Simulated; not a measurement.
Program: an electronic-structure code.

The input (input.yaml):

```yaml
crystal:
  periodic: [false, false, false]
  atoms:
    - { symbol: B, position_ang: [-0.975257, 0.680402, 1.672311] }
    - { symbol: C, position_ang: [-0.233278, 0.169821, 0.397498] }
    - { symbol: O, position_ang: [-0.561023, -0.850052, -0.330145] }
    - { symbol: S, position_ang: [1.178908, 1.09098, -0.040448] }
    - { symbol: Al, position_ang: [0.869468, -0.755912, -1.616148] }
    - { symbol: H, position_ang: [-1.809066, 1.53351, 1.566229] }
    - { symbol: H, position_ang: [-0.654708, 0.255458, 2.745315] }
    - { symbol: H, position_ang: [0.346395, -0.251492, -3.029533] }
    - { symbol: H, position_ang: [1.927061, -1.918914, -1.38228] }
basis:
  gaussian: { orbitals: "6-31G*" }
hamiltonian:
  xc: blyp
  dispersion: d4
neb:
  order_check: false
  images: 7
  f_tol: 0.05
  max_iterations: 8
  initial_path: linear
  final_atoms:
    - { symbol: B, position_ang: [-0.97386795, 0.68067027, 1.6712288] }
    - { symbol: C, position_ang: [-0.24015153, 0.16349834, 0.39551715] }
    - { symbol: O, position_ang: [-0.56219197, -0.85803812, -0.33154062] }
    - { symbol: S, position_ang: [1.16778157, 1.09353747, -0.03923571] }
    - { symbol: Al, position_ang: [0.86981788, -0.75604681, -1.61533785] }
    - { symbol: H, position_ang: [-1.80162092, 1.5401704, 1.56672545] }
    - { symbol: H, position_ang: [-0.65043375, 0.25587647, 2.74362141] }
    - { symbol: H, position_ang: [1.93175748, -1.91431767, -1.37973648] }
    - { symbol: H, position_ang: [0.34740919, -0.25154935, -3.02844316] }
  n_images: 5
```

Command:

```bash
$ dft run input.yaml --threads 1 --pin off --max-ram 2048MiB --backend cpu --events-out ev --progress --plain --runs-dir out
```

Q: Does this input run?

A: The input was rejected before any iteration.

```
Error: YAML parse error: error: line 34 column 3: unknown field `n_images`, expected one of images, spring, climbing, order_check, relax_end_points, f_tol, exx_force_gate, max_iterations, max_displacement, density_extrapolation, optimiser, initial_path, freeze_fraction, magnetization_jump, magnetization_bend, levels_near_fermi, parallel_images, constraints, final_atoms
  --> <input>:34:3
   |
32 |     - { symbol: H, position_ang: [1.93175748, -1.91431767, -1.37973…
33 |     - { symbol: H, position_ang: [0.34740919, -0.25154935, -3.02844…
34 |   n_images: 5
   |   ^ unknown field `n_images`, expected one of images, spring, climbing, order_check, relax_end_points, f_tol, exx_force_gate, max_iterations, max_displacement, density_extrapolation, optimiser, initial_path, freeze_fraction, magnetization_jump, magnetization_bend, levels_near_fermi, parallel_images, constraints, final_atoms
```

The BLYP-D4/6-31G* path search behind this (9 atoms in its input) lasted 0.02 s of wall time on one thread of Arm Neoverse V1. The host was shared, so the time is rough. The program was a development build.
